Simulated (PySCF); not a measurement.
Radial density of Sg⁶⁶⁺ (seaborgium, charge +66)

PW91, [Kr] 4d4, high-spin 5D determinant. Calculation: PySCF 2.14, in an even-tempered Gaussian basis (17 s from 11 bohr⁻², ratio 2.5; 11 p from 15 bohr⁻², ratio 2.5; 8 d from 15 bohr⁻², ratio 2.5; 4 f from 63 bohr⁻², ratio 2.7; 3 g from 94 bohr⁻², ratio 2.7); the non-relativistic Hamiltonian (point nucleus).

```json
{"r (bohr)": "0.000253", "4πr²ρ (e/bohr)": "0.6601", "4πr²(ρα − ρβ)": "0.0000"}
{"r (bohr)": "0.000426", "4πr²ρ (e/bohr)": "1.800", "4πr²(ρα − ρβ)": "0.0000"}
{"r (bohr)": "0.000716", "4πr²ρ (e/bohr)": "4.790", "4πr²(ρα − ρβ)": "0.0000"}
{"r (bohr)": "0.00120", "4πr²ρ (e/bohr)": "12.22", "4πr²(ρα − ρβ)": "-0.0001"}
{"r (bohr)": "0.00203", "4πr²ρ (e/bohr)": "29.05", "4πr²(ρα − ρβ)": "-0.0002"}
{"r (bohr)": "0.00341", "4πr²ρ (e/bohr)": "61.38", "4πr²(ρα − ρβ)": "-0.0005"}
{"r (bohr)": "0.00573", "4πr²ρ (e/bohr)": "106.8", "4πr²(ρα − ρβ)": "-0.0006"}
{"r (bohr)": "0.00965", "4πr²ρ (e/bohr)": "137.7", "4πr²(ρα − ρβ)": "0.0030"}
{"r (bohr)": "0.0162", "4πr²ρ (e/bohr)": "131.0", "4πr²(ρα − ρβ)": "0.0625"}
{"r (bohr)": "0.0273", "4πr²ρ (e/bohr)": "156.8", "4πr²(ρα − ρβ)": "0.6806"}
{"r (bohr)": "0.0459", "4πr²ρ (e/bohr)": "198.2", "4πr²(ρα − ρβ)": "4.1693"}
{"r (bohr)": "0.0772", "4πr²ρ (e/bohr)": "167.1", "4πr²(ρα − ρβ)": "8.7985"}
{"r (bohr)": "0.130", "4πr²ρ (e/bohr)": "159.9", "4πr²(ρα − ρβ)": "0.1443"}
{"r (bohr)": "0.218", "4πr²ρ (e/bohr)": "69.13", "4πr²(ρα − ρβ)": "18.2909"}
{"r (bohr)": "0.367", "4πr²ρ (e/bohr)": "28.48", "4πr²(ρα − ρβ)": "7.4622"}
{"r (bohr)": "0.618", "4πr²ρ (e/bohr)": "0.2028", "4πr²(ρα − ρβ)": "0.0636"}
```

A non-relativistic calculation at this Z misses sizeable relativistic shifts. Spin-orbit coupling is strong in this species (close to jj coupling), so the high-spin LS determinant is a model state, not a physical level.
